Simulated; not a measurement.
Results of a calculation; reference values are marked as such.
Cd3+, 45 electrons, occupied as [Kr] 4d9. Code: a radial shooting solver on a logarithmic mesh with Libxc functionals. Model: scalar-relativistic Kohn-Sham, PBE, spin-unpolarised, spherical densities, finite nucleus; Fermi nuclear charge, rms radius 4.6087 fm.

Unscreened Slater integrals over Kohn-Sham orbitals (hartree).

integral      value
F0(4d,4d)   0.75639
F2(4d,4d)   0.37928
F4(4d,4d)   0.24898
F0(4d,4p)   0.83559
F2(4d,4p)   0.41639
G1(4d,4p)   0.52624
G3(4d,4p)   0.32275
F0(4d,4s)   0.86147
G2(4d,4s)   0.39101
F0(4d,3d)    1.0210
F2(4d,3d)   0.20419
F4(4d,3d)  0.090478
G0(4d,3d)  0.064044
G2(4d,3d)  0.074519
G4(4d,3d)  0.056786
F0(4p,4p)   0.94475
F2(4p,4p)   0.49578
F0(4p,4s)   0.98255
G1(4p,4s)   0.66752
F0(4p,3d)    1.2237
F2(4p,3d)   0.29177
G1(4p,3d)  0.092187
G3(4p,3d)  0.090138
F0(4s,4s)    1.0259
F0(4s,3d)    1.3083
G2(4s,3d)   0.10612
F0(3d,3d)    2.7160
F2(3d,3d)    1.3542
F4(3d,3d)   0.86419

Derived for the open shells (J is the average intra-shell exchange parameter used in DFT+U). 4d: Racah B = F2/49 - 5 F4/441 = 0.004918 hartree, C = 35 F4/441 = 0.01976 hartree, C/B = 4.02, F4/F2 = 0.656, J = (F2 + F4)/14 = 0.04488 hartree.

The run behind this needed 0.12 s of wall time on one thread (processor not recorded).
